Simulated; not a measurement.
Consider the cleavage of the Si–Si bond: `[SiH3]B[SiH2][SiH3]` + `C[SiH](N)S` → `C[SiH](S)N[SiH3]` + `[SiH3]B[SiH3]`.

Isolated molecules relaxed with PBE0-D4/def2-TZVP; ΔE leaves out vibrations. CBS: MP2 limit from def2 TZ/QZ plus the TZ coupled-cluster correction, frozen cores. One conformer a species, not always the lowest.

`[SiH3]B[SiH2][SiH3]`:

Cartesian coordinates in Å:
```
Si 0.523 -2.124 -0.788
B 0.159 -0.980 0.817
Si 0.740 0.907 0.895
Si -1.123 1.892 -0.170
H -0.646 -2.950 -1.201
H 1.619 -3.054 -0.379
H 0.998 -1.355 -1.971
H -0.507 -1.425 1.706
H 1.929 1.235 0.061
H 0.884 1.532 2.238
H -0.903 3.356 -0.318
H -1.317 1.298 -1.520
H -2.357 1.670 0.630
```

`C[SiH](N)S`:

Cartesian coordinates in Å:
```
C -0.046 1.306 -0.722
Si -0.274 -0.305 0.180
N 1.010 -0.463 1.298
S -0.133 -2.033 -1.085
H -0.829 1.434 -1.473
H -0.102 2.153 -0.032
H 0.921 1.332 -1.230
H -1.651 -0.350 0.754
H 1.441 0.344 1.717
H 1.125 -1.291 1.858
H -1.461 -2.128 -1.264
```

`C[SiH](S)N[SiH3]`:

```xyz
14

C     1.697   -0.284   -0.069
Si    0.118   -1.111    0.463
S    -0.009   -1.350    2.589
N    -1.198   -0.186   -0.153
Si   -1.167    1.257   -1.104
H     2.553   -0.856    0.294
H     1.773    0.729    0.336
H     1.763   -0.224   -1.159
H     0.069   -2.525    0.005
H     0.034   -0.032    2.849
H    -2.118   -0.491    0.130
H    -0.404    1.062   -2.366
H    -0.539    2.399   -0.385
H    -2.573    1.610   -1.428
```

`[SiH3]B[SiH3]`:

Z-matrix (Å, degrees):
```
Si
B 1 2.006
H 1 1.489 2 113.2
H 1 1.495 2 104.9 3 117.2
H 1 1.488 2 114.2 3 -125.0
Si 2 2.006 1 124.9 3 149.9
H 2 1.198 1 117.4 3 -36.8
H 6 1.489 2 113.0 1 -149.1
H 6 1.495 2 105.0 1 93.7
H 6 1.488 2 114.3 1 -24.2
```

| level | ΔE (kcal/mol) |
| --- | --- |
| HF/def2-TZVPP | -15.5 |
| MP2/CBS(def2) | -11.8 |

What does CCSD(T)/CBS give? (Estimate.)

Computed: -10.5 kcal/mol. The listed levels differ from it by -5.0, -1.3 kcal/mol.

Largest T1 diagnostic among the species: 0.015.

In def2-TZVPP, CCSD(T) changes the Hartree–Fock value by +4.7 kcal/mol (the triples alone add +0.7 kcal/mol) and MP2 changes it by +3.4 kcal/mol. From PBE to PBE0 (25 % exact exchange), in def2-TZVPP and without D4, ΔE moves by −1.9 kcal/mol.

CCSD(T)/CBS has its own doubt, a few kJ/mol and more with outer-core shells, so smaller differences from it don't rank the levels.

Wall times of runs on species here (10 to 14 atoms): PBE0-D4/def2-TZVPP single point (4 runs), 2.1 to 3.6 s each on 2 to 4 threads, plus one NVIDIA H100 GPU for one of the runs; PBE0-D4/def2-TZVP relaxation (4 runs), 23 to 82 s each on 2 to 4 threads, plus one NVIDIA H100 GPU for one of the runs; CCSD(T)/def2-TZVPP single point (4 runs), 5.5 s to 2 min each on 2 to 4 threads, plus one NVIDIA H100 GPU for one of the runs; PBE0-D4/def2-TZVP vibrational analysis, 1.9 min on 2 threads. They ran on various AMD EPYC, Arm Neoverse and Intel Xeon processors. The hosts and some GPUs were shared with other jobs. The program was a development build.
